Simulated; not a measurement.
Geometry (Å), basis def2-TZVP:
```xyz
5

Si    -0.01121    -0.37887    -0.05340
Cl     2.15526    -0.19236     0.38947
Cl    -2.18628    -0.01073     0.18424
H     -0.01920     0.66262     1.02727
H      0.06641    -0.15997    -1.48450
```

Output of a run of the program:

```
WARN dft: RAYON_NUM_THREADS=1 ignored (pool sized by the plan → 1); use --threads N
Functional definition: B3LYP
integrals: 0.05 GiB planned
875 factors; their error is unknown
mean field: 0.60 GiB planned
mean field evaluation 1: about -32955.4389 eV, gradient 8.7e0 eV
mean field evaluation 2: about -32955.7615 eV, gradient 6.6e0 eV
mean field evaluation 4: about -32956.0081 eV, gradient 9.2e-1 eV
mean field evaluation 8: about -32956.0141 eV, gradient 1.0e-1 eV
mean field evaluation 16: about -32956.0990 eV, gradient 3.7e-4 eV
mean field -32956.09900754 eV, -1211.1143000810 hartree, gradient 2.3e-5 eV, S^2 2.007212; 2 other end points of the search recorded, 0 dependent functions left out
the calculation of the forces begins
reference -32956.09925397 eV, -1211.1143091372 hartree; 26, 24 occupied and 97, 99 virtual orbitals, 875 factors
relax step   1: F+E_penalty+E_count = -32956.31565362 eV  Δ(F+E_penalty+E_count) = +0.000e0 eV  max|allowed force component| = 1.554e0 eV/Å  Δτ_max = 0.0000 Å  (43 SCF iters, accepted)
these checks for a lower state are left out or cut short: starts, cluster_reference, orbital_swaps, neighbouring_geometries, increment
integrals: 0.05 GiB planned
875 factors; their error is unknown
mean field: 0.60 GiB planned
mean field evaluation 32: about -32956.2560 eV, gradient 1.9e-5 eV
mean field -32956.25604008 eV, -1211.1200709201 hartree, gradient 1.9e-5 eV, S^2 2.007246; 0 other end points of the search recorded, 0 dependent functions left out
the calculation of the forces begins
reference -32956.25628681 eV, -1211.1200799873 hartree; 26, 24 occupied and 97, 99 virtual orbitals, 875 factors
relax step   2: F+E_penalty+E_count = -32956.47423356 eV  Δ(F+E_penalty+E_count) = -1.586e-1 eV  max|allowed force component| = 5.098e-1 eV/Å  Δτ_max = 0.1026 Å  (34 SCF iters, accepted)
these checks for a lower state are left out or cut short: starts, cluster_reference, orbital_swaps, neighbouring_geometries, increment
integrals: 0.05 GiB planned
875 factors; their error is unknown
mean field: 0.60 GiB planned
mean field -32956.30389744 eV, -1211.1218296458 hartree, gradient 1.6e-5 eV, S^2 2.007384; 0 other end points of the search recorded, 0 dependent functions left out
the calculation of the forces begins
reference -32956.30414456 eV, -1211.1218387271 hartree; 26, 24 occupied and 97, 99 virtual orbitals, 875 factors
relax step   3: F+E_penalty+E_count = -32956.52379859 eV  Δ(F+E_penalty+E_count) = -4.957e-2 eV  max|allowed force component| = 1.820e-1 eV/Å  Δτ_max = 0.1391 Å  (34 SCF iters, accepted)
these checks for a lower state are left out or cut short: starts, cluster_reference, orbital_swaps, neighbouring_geometries, increment
integrals: 0.05 GiB planned
875 factors; their error is unknown
mean field: 0.60 GiB planned
mean field -32956.30941209 eV, -1211.1220323054 hartree, gradient 8.3e-5 eV, S^2 2.007338; 0 other end points of the search recorded, 0 dependent functions left out
the calculation of the forces begins
reference -32956.30965964 eV, -1211.1220414026 hartree; 26, 24 occupied and 97, 99 virtual orbitals, 875 factors
relax step   4: F+E_penalty+E_count = -32956.53014330 eV  Δ(F+E_penalty+E_count) = -6.345e-3 eV  max|allowed force component| = 9.362e-2 eV/Å  Δτ_max = 0.0471 Å  (29 SCF iters, accepted)
these checks for a lower state are left out or cut short: starts, cluster_reference, orbital_swaps, neighbouring_geometries, increment
integrals: 0.05 GiB planned
875 factors; their error is unknown
mean field: 0.60 GiB planned
mean field -32956.30911535 eV, -1211.1220214003 hartree, gradient 5.7e-5 eV, S^2 2.007253; 0 other end points of the search recorded, 0 dependent functions left out
the calculation of the forces begins
reference -32956.30936264 eV, -1211.1220304882 hartree; 26, 24 occupied and 97, 99 virtual orbitals, 875 factors
relax step   5: F+E_penalty+E_count = -32956.53082862 eV  Δ(F+E_penalty+E_count) = -6.853e-4 eV  max|allowed force component| = 4.809e-2 eV/Å  Δτ_max = 0.0260 Å  (30 SCF iters, accepted)
these checks for a lower state are left out or cut short: starts, cluster_reference, orbital_swaps, neighbouring_geometries, increment
integrals: 0.05 GiB planned
875 factors; their error is unknown
[...]
relax step  14: F+E_penalty+E_count = -32956.53383898 eV  Δ(F+E_penalty+E_count) = -1.715e-3 eV  max|allowed force component| = 1.623e-1 eV/Å  Δτ_max = 0.0852 Å  (34 SCF iters, accepted)
these checks for a lower state are left out or cut short: starts, cluster_reference, orbital_swaps, neighbouring_geometries, increment
integrals: 0.05 GiB planned
875 factors; their error is unknown
mean field: 0.60 GiB planned
mean field evaluation 96: about -32956.2074 eV, gradient 3.7e-1 eV
mean field -32956.29596946 eV, -1211.1215382978 hartree, gradient 6.7e-5 eV, S^2 2.005869; 0 other end points of the search recorded, 0 dependent functions left out
the calculation of the forces begins
reference -32956.29621525 eV, -1211.1215473307 hartree; 26, 24 occupied and 97, 99 virtual orbitals, 875 factors
relax step  15: F+E_penalty+E_count = -32956.51441110 eV  Δ(F+E_penalty+E_count) = +1.943e-2 eV  max|allowed force component| = 3.394e-1 eV/Å  Δτ_max = 0.1951 Å  (35 SCF iters, rejected (line search))
these checks for a lower state are left out or cut short: starts, cluster_reference, orbital_swaps, neighbouring_geometries, increment
integrals: 0.05 GiB planned
875 factors; their error is unknown
mean field: 0.60 GiB planned
mean field -32956.32727178 eV, -1211.1226886371 hartree, gradient 2.7e-5 eV, S^2 2.006595; 0 other end points of the search recorded, 0 dependent functions left out
the calculation of the forces begins
reference -32956.32751876 eV, -1211.1226977134 hartree; 26, 24 occupied and 97, 99 virtual orbitals, 875 factors
relax step  16: F+E_penalty+E_count = -32956.54598182 eV  Δ(F+E_penalty+E_count) = -1.214e-2 eV  max|allowed force component| = 3.084e-1 eV/Å  Δτ_max = 0.0975 Å  (35 SCF iters, accepted)
these checks for a lower state are left out or cut short: starts, cluster_reference, orbital_swaps, neighbouring_geometries, increment
integrals: 0.05 GiB planned
875 factors; their error is unknown
mean field: 0.60 GiB planned
mean field -32956.32863103 eV, -1211.1227385885 hartree, gradient 2.0e-5 eV, S^2 2.005928; 0 other end points of the search recorded, 0 dependent functions left out
the calculation of the forces begins
reference -32956.32887748 eV, -1211.1227476454 hartree; 26, 24 occupied and 97, 99 virtual orbitals, 875 factors
relax step  17: F+E_penalty+E_count = -32956.54595618 eV  Δ(F+E_penalty+E_count) = +2.564e-5 eV  max|allowed force component| = 3.445e-1 eV/Å  Δτ_max = 0.0969 Å  (35 SCF iters, rejected (line search))
these checks for a lower state are left out or cut short: starts, cluster_reference, orbital_swaps, neighbouring_geometries, increment
integrals: 0.05 GiB planned
875 factors; their error is unknown
mean field: 0.60 GiB planned
mean field -32956.33646305 eV, -1211.1230264099 hartree, gradient 1.8e-5 eV, S^2 2.006248; 0 other end points of the search recorded, 0 dependent functions left out
the calculation of the forces begins
reference -32956.33671040 eV, -1211.1230354999 hartree; 26, 24 occupied and 97, 99 virtual orbitals, 875 factors
relax step  18: F+E_penalty+E_count = -32956.55411428 eV  Δ(F+E_penalty+E_count) = -8.132e-3 eV  max|allowed force component| = 1.762e-1 eV/Å  Δτ_max = 0.0484 Å  (34 SCF iters, accepted)
these checks for a lower state are left out or cut short: starts, cluster_reference, orbital_swaps, neighbouring_geometries, increment
integrals: 0.05 GiB planned
875 factors; their error is unknown
mean field: 0.59 GiB planned
mean field evaluation 128: about -32956.3431 eV, gradient 1.9e-5 eV
mean field -32956.34307429 eV, -1211.1232693685 hartree, gradient 1.9e-5 eV, S^2 2.005865; 0 other end points of the search recorded, 0 dependent functions left out
the calculation of the forces begins
reference -32956.34332143 eV, -1211.1232784506 hartree; 26, 24 occupied and 97, 99 virtual orbitals, 875 factors
relax step  19: F+E_penalty+E_count = -32956.55982683 eV  Δ(F+E_penalty+E_count) = -5.713e-3 eV  max|allowed force component| = 1.167e-1 eV/Å  Δτ_max = 0.0492 Å  (34 SCF iters, accepted)
these checks for a lower state are left out or cut short: starts, cluster_reference, orbital_swaps, neighbouring_geometries, increment
integrals: 0.05 GiB planned
875 factors; their error is unknown
mean field: 0.59 GiB planned
mean field -32956.34657730 eV, -1211.1233981018 hartree, gradient 7.6e-5 eV, S^2 2.005694; 0 other end points of the search recorded, 0 dependent functions left out
the calculation of the forces begins
reference -32956.34682407 eV, -1211.1234071703 hartree; 26, 24 occupied and 97, 99 virtual orbitals, 875 factors
relax step  20: F+E_penalty+E_count = -32956.56243762 eV  Δ(F+E_penalty+E_count) = -2.611e-3 eV  max|allowed force component| = 1.223e-1 eV/Å  Δτ_max = 0.0348 Å  (32 SCF iters, accepted)
these checks for a lower state are left out or cut short: starts, cluster_reference, orbital_swaps, neighbouring_geometries, increment
integrals: 0.05 GiB planned
875 factors; their error is unknown
mean field: 0.59 GiB planned
mean field -32956.34935096 eV, -1211.1235000319 hartree, gradient 2.7e-5 eV, S^2 2.005501; 0 other end points of the search recorded, 0 dependent functions left out
the calculation of the forces begins
reference -32956.34959787 eV, -1211.1235091058 hartree; 26, 24 occupied and 97, 99 virtual orbitals, 875 factors
relax step  21: F+E_penalty+E_count = -32956.56399773 eV  Δ(F+E_penalty+E_count) = -1.560e-3 eV  max|allowed force component| = 6.344e-2 eV/Å  Δτ_max = 0.0383 Å  (35 SCF iters, accepted)
these checks for a lower state are left out or cut short: starts, cluster_reference, orbital_swaps, neighbouring_geometries, increment
integrals: 0.05 GiB planned
875 factors; their error is unknown
mean field: 0.59 GiB planned
mean field -32956.34959618 eV, -1211.1235090434 hartree, gradient 6.5e-5 eV, S^2 2.005549; 0 other end points of the search recorded, 0 dependent functions left out
the calculation of the forces begins
reference -32956.34984290 eV, -1211.1235181105 hartree; 26, 24 occupied and 97, 99 virtual orbitals, 875 factors
relax step  22: F+E_penalty+E_count = -32956.56430053 eV  Δ(F+E_penalty+E_count) = -3.028e-4 eV  max|allowed force component| = 6.264e-2 eV/Å  Δτ_max = 0.0160 Å  (34 SCF iters, accepted)
these checks for a lower state are left out or cut short: starts, cluster_reference, orbital_swaps, neighbouring_geometries, increment
integrals: 0.05 GiB planned
875 factors; their error is unknown
mean field: 0.59 GiB planned
mean field -32956.34983111 eV, -1211.1235176770 hartree, gradient 1.7e-5 eV, S^2 2.005530; 0 other end points of the search recorded, 0 dependent functions left out
the calculation of the forces begins
reference -32956.35007792 eV, -1211.1235267472 hartree; 26, 24 occupied and 97, 99 virtual orbitals, 875 factors
relax step  23: F+E_penalty+E_count = -32956.56451638 eV  Δ(F+E_penalty+E_count) = -2.158e-4 eV  max|allowed force component| = 1.088e-2 eV/Å  Δτ_max = 0.0058 Å  (31 SCF iters, accepted)
these checks for a lower state are left out or cut short: starts, cluster_reference, orbital_swaps, neighbouring_geometries, increment
integrals: 0.05 GiB planned
875 factors; their error is unknown
mean field: 0.59 GiB planned
mean field -32956.34986385 eV, -1211.1235188801 hartree, gradient 1.6e-5 eV, S^2 2.005510; 0 other end points of the search recorded, 0 dependent functions left out
the calculation of the forces begins
reference -32956.35011064 eV, -1211.1235279496 hartree; 26, 24 occupied and 97, 99 virtual orbitals, 875 factors
relax step  24: F+E_penalty+E_count = -32956.56453566 eV  Δ(F+E_penalty+E_count) = -1.928e-5 eV  max|allowed force component| = 6.646e-3 eV/Å  Δτ_max = 0.0038 Å  (30 SCF iters, accepted)
these checks for a lower state are left out or cut short: starts, cluster_reference, orbital_swaps, neighbouring_geometries, increment
integrals: 0.05 GiB planned
875 factors; their error is unknown
mean field: 0.59 GiB planned
mean field evaluation 160: about -32956.3499 eV, gradient 1.3e-4 eV
mean field -32956.34988451 eV, -1211.1235196395 hartree, gradient 2.3e-5 eV, S^2 2.005503; 0 other end points of the search recorded, 0 dependent functions left out
the calculation of the forces begins
reference -32956.35013130 eV, -1211.1235287088 hartree; 26, 24 occupied and 97, 99 virtual orbitals, 875 factors
relax step  25: F+E_penalty+E_count = -32956.56453589 eV  Δ(F+E_penalty+E_count) = -2.217e-7 eV  max|allowed force component| = 8.423e-3 eV/Å  Δτ_max = 0.0033 Å  (30 SCF iters, accepted)
these checks for a lower state are left out or cut short: starts, cluster_reference, orbital_swaps, neighbouring_geometries, increment
integrals: 0.05 GiB planned
875 factors; their error is unknown
mean field: 0.59 GiB planned
mean field -32956.34987559 eV, -1211.1235193117 hartree, gradient 2.2e-5 eV, S^2 2.005502; 0 other end points of the search recorded, 0 dependent functions left out
the calculation of the forces begins
reference -32956.35012237 eV, -1211.1235283808 hartree; 26, 24 occupied and 97, 99 virtual orbitals, 875 factors
relax step  26: F+E_penalty+E_count = -32956.56454021 eV  Δ(F+E_penalty+E_count) = -4.324e-6 eV  max|allowed force component| = 1.714e-3 eV/Å  Δτ_max = 0.0006 Å  (25 SCF iters, accepted)
integrals: 0.05 GiB planned
875 factors; their error is unknown
mean field: 0.59 GiB planned
mean field -32956.34987559 eV, -1211.1235193117 hartree, gradient 2.2e-5 eV, S^2 2.005502; 1 other end points of the search recorded, 0 dependent functions left out
the calculation of the forces begins
reference -32956.35012237 eV, -1211.1235283808 hartree; 26, 24 occupied and 97, 99 virtual orbitals, 875 factors
Total energy: -32956.56478699 eV, -1211.1314171600 hartree
Atom 0 at    -0.217793    -0.457668    -0.141697 Å, force     0.001521    -0.000596     0.000944 eV/Å
Atom 1 at     2.109804    -0.144387     0.694097 Å, force    -0.000259     0.000134     0.000070 eV/Å
Atom 2 at    -2.245992    -0.182189     0.289689 Å, force    -0.001714     0.000245     0.000473 eV/Å
Atom 3 at     0.355946     0.714647     0.759502 Å, force     0.000100    -0.000394    -0.000659 eV/Å
Atom 4 at     0.003007    -0.009719    -1.538514 Å, force     0.000352     0.000611    -0.000828 eV/Å
Dipole moment:    -0.019160    -0.019134    -0.114625 e Å
```

Problem. Write an input that produces this run.

Solution. The 26 and 24 occupied orbitals and S^2 near 2 mark a triplet, an excited spin state of SiH2Cl2, whose ground state is a closed-shell singlet. Several inputs could match; the one computed here: 
Input:
```yaml
crystal:
  periodic: [false, false, false]
  atoms:
    - {symbol: Si, position_ang: [-0.01121433, -0.37887057, -0.05340255]}
    - {symbol: Cl, position_ang: [2.15526448, -0.19236228, 0.38947465]}
    - {symbol: Cl, position_ang: [-2.18628199, -0.01072754, 0.18424163]}
    - {symbol: H, position_ang: [-0.01920168, 0.66261690, 1.02726540]}
    - {symbol: H, position_ang: [0.06640578, -0.15997138, -1.48450269]}
basis:
  gaussian:
    orbitals: def2-TZVP
hamiltonian:
  xc: b3lyp
  dispersion: d3bj
magnetization: {spin_polarized: true, initial_magnetization: 2}
relax: {f_tol: 0.002, max_steps: 150}
```
